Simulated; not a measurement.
Values are calculated unless marked as measured or tabulated.
The tellurium ion Te3+, configuration [Kr] 4d10 5s2 5p1.

Code: a radial shooting solver on a logarithmic mesh with Libxc functionals. Model: scalar-relativistic Kohn-Sham, PBEsol, spin-polarised, spherical densities, point nucleus; open shells are filled with parallel spins first (spin-orbit coupling, left out, can overturn this in heavy ions).

Energy parts (hartree):
total: -6789.58638
kinetic: 7113.58111
electron-nucleus: -16372.27302
Hartree: 2640.80916
exchange-correlation: -171.70362

Orbitals (lengths in bohr, moments of r in powers of bohr; <r^-3> diverges for s and p1/2; r(max) is where P^2 peaks):
orbital,occ.,eigenvalue (hartree),<r^2>,<r^4>,r(max),<r^-3>
1s up,1,-1162.926,0.001049,2.875e-06,0.01794,-
1s down,1,-1162.924,0.001049,2.874e-06,0.01794,-
2s up,1,-179.3155,0.01695,0.0004932,0.1014,-
2s down,1,-179.3148,0.01695,0.0004932,0.1014,-
2p up,3,-161.1137,0.01340,0.0003558,0.08124,5392
2p down,3,-161.1125,0.01340,0.0003558,0.08124,5392
3s up,1,-36.59170,0.1187,0.02146,0.2928,-
3s down,1,-36.59046,0.1187,0.02146,0.2928,-
3p up,3,-30.67575,0.1191,0.02258,0.2864,1020
3p down,3,-30.67435,0.1191,0.02258,0.2864,1020
3d up,5,-21.72484,0.1044,0.01996,0.2378,140.6
3d down,5,-21.72353,0.1044,0.01996,0.2378,140.6
4s up,1,-7.16944,0.6604,0.6445,0.7007,-
4s down,1,-7.16660,0.6602,0.6436,0.7008,-
4p up,3,-5.33408,0.7679,0.9028,0.7377,195.0
4p down,3,-5.33092,0.7669,0.8991,0.7377,195.0
4d up,5,-2.65955,1.095,2.068,0.8102,19.73
4d down,5,-2.65347,1.087,2.027,0.8100,19.82
4f up,0,-0.44350,11.37,243.8,2.559,0.3178
5s up,1,-1.59002,4.126,24.74,1.732,-
5s down,1,-1.55145,4.101,24.58,1.720,-
5p up,1,-1.18229,5.529,45.06,1.985,24.76
5p down,0,-1.14056,5.557,45.86,1.975,24.99
6s up,0,-0.61450,18.37,465.4,3.904,-

The highest occupied level is 5p up at -32.172 eV. Summed over all electrons, <r^2> = 32.70 bohr^2, which gives a Langevin (diamagnetic) susceptibility term of -25.9 x 10^-6 cm^3/mol. The density falls to 0.001 e/bohr^3 at r = 3.60 bohr. Spin moment in Bohr magnetons: 1. For comparison, the ionisation energy in NIST's Atomic Spectra Database is 37.416 eV (measured). In exact Kohn-Sham theory the highest level is minus the ionisation energy, but local and semilocal functionals leave it too shallow, through self-interaction and a potential that decays too fast; potentials with the right tail come closer.

The run behind this needed 0.24 s of wall time on one thread (processor not recorded).
